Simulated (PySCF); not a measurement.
# How methods differ on the ionisation energy of Cf⁸¹⁺

Cf⁸¹⁺ [Ne] 3s2 3p5 [3p1/2^2 3p3/2^3, M_J = 3/2] → Cf⁸²⁺ [Ne] 3s2 3p4 [3p1/2^2 3p3/2^2, M_J = 2], as a difference of total energies. Calculation: PySCF 2.14, in an uncontracted even-tempered set (17 s from 34 bohr⁻², ratio 2.4; 15 p from 44 bohr⁻², ratio 2.4; 4 d from 150 bohr⁻², ratio 2.6; 4 f from 230 bohr⁻², ratio 2.6); the two-component X2C-1e Hamiltonian. Correlated levels: 1s2 frozen; the 50 highest virtual spinors dropped. "Screened" scales the spin-orbit matrix elements by Boettger's factors to mimic the two-electron term; Breit and QED terms are absent.

```csv
method,ionisation energy (eV)
GHF (spin-free),11842.6
GMP2 (spin-free),11844.1
GHF (screened spin-orbit),11475.0
GMP2 (screened spin-orbit),11476.4
```

Breit and QED terms and the two-electron picture change are absent.

The spin-free rows relax to the high-spin LS determinant and lack the spin-orbit shift.

The labels give the starting determinants; with spin-orbit coupling the two ends relaxed to ⟨J²⟩ = 3.75, ⟨L²⟩ = 2.17, ⟨S²⟩ = 0.92 and ⟨J²⟩ = 6.00, ⟨L²⟩ = 3.45, ⟨S²⟩ = 1.48.

For comparison: 11470 ± 160 eV (theoretical estimate listed by NIST; NIST Atomic Spectra Database, ionization energies).
